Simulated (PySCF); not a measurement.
Isomers of C6H13B, from PBE0-D3(BJ)/def2-SVP geometry optimisation, gas phase (PySCF). One conformer each, no zero-point energy, no frequencies.

**Question.** Which is lower in electronic energy at this level?
A. `[CH2:1]=[C:2]([CH3:3])[CH2:4][B:5]([CH3:6])[CH3:7]` with C1–C2–C4–B5 96°, C2–C4–B5–C6 -14°: A = 4025, B = 1454, C = 1397 MHz, dipole 0.71 D
B. `C=CB(CC)CC` (BEt2(vinyl)): A = 2580, B = 1989, C = 1278 MHz, dipole 0.41 D

**Answer.** A. That is `C=C(C)CB(C)C`, 8.5 kcal/mol below the other.

```csv
SMILES,mapped SMILES,E (Eh),relative (kcal/mol),relative (kJ/mol),dipole (D)
C=C(C)CB(C)C,[CH2:1]=[C:2]([CH3:3])[CH2:4][B:5]([CH3:6])[CH3:7],-260.80838,0.0,0.0,0.71
C=CB(CC)CC,–,-260.79481,8.5,35.6,0.41
```

Run times: of two timed runs behind this (PBE0-D3(BJ)/def2-SVP geometry optimisation), the shorter took 91 s of wall time and the longer 2.8 min, on one thread of Arm Neoverse V1 (where recorded). Some shared hosts.
